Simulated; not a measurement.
Results of a calculation; reference values are marked as such.
Species: At3+. Configuration: [Hg] 6p1.5 7s0.5 (fractional occupations, a model configuration). Code: a radial shooting solver on a logarithmic mesh with Libxc functionals. Model: Dirac Kohn-Sham, BLYP, spin-unpolarised, spherical densities, finite nucleus; open shells fill j = l - 1/2 first; Fermi nuclear charge, rms radius 5.5391 fm.

Radial electron density D(r) = 4 pi r^2 rho(r):

```
   r/bohr * D(r) (the largest magnitude, 158, reaches the edge; | marks zero)
 0.002432 |                *
 0.003349 |                       *
 0.004575 |                              *
   0.0063 |                                      *
 0.008607 |                                           *
  0.01185 |                                           *
  0.01619 |                                       *
  0.02212 |                                      *
  0.03046 |                                             *
  0.04162 |                                                      *
  0.05731 |                                                    *
   0.0783 |                                            *
   0.1078 |                                                 *
   0.1473 |                                                  *
   0.2013 |                                  *
   0.2771 |                                 *
   0.3786 |                                 *
   0.5214 |                 *
   0.7123 |          *
    0.981 |       *
     1.34 |   *
    1.831 | *
    2.521 *
    3.445 *
    4.744 *
     6.48 *
    8.924 *
```

D(r) has 4 maxima, at r = 0.0102, 0.0469, 0.131, 0.333 bohr, and minima at 0.0203, 0.0835, 0.236 bohr, inside which lie 2.05, 10.99, 30.08 electrons.

Run time: the calculation behind this took 0.18 s on one thread (processor not recorded).
